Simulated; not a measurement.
Results of a calculation; reference values are marked as such.
Question: The mean radii <r> (bohr) of the occupied orbitals of an atom or ion are listed with their occupations. Code: a radial shooting solver on a logarithmic mesh with Libxc functionals. Model: scalar-relativistic Kohn-Sham, PBE, spin-unpolarised, spherical densities, point nucleus.

orbital  occ.      <r>
1s          2  0.01503
2s          2  0.06311
2p          6  0.05787
3s          2   0.1604
3p          6   0.1623
3d         10   0.1464
4s          2   0.3177
4p          2   0.3287

Name the element and its charge.

Answer: Z = 86, radon, charge +54: Rn54+ in [Ar] 3d10 4s2 4p2. The 1s radius gives Z: for a bare nucleus <r> = (2 gamma + 1)/(2Z) with gamma = sqrt(1 - (Z/c)^2), 0.01487 bohr for Z = 86, and screening makes it slightly larger (0.01503 here). The occupations add up to 32, and the charge is Z minus that.

Run time: the run behind this took 0.14 s of wall time on one thread (processor not recorded).
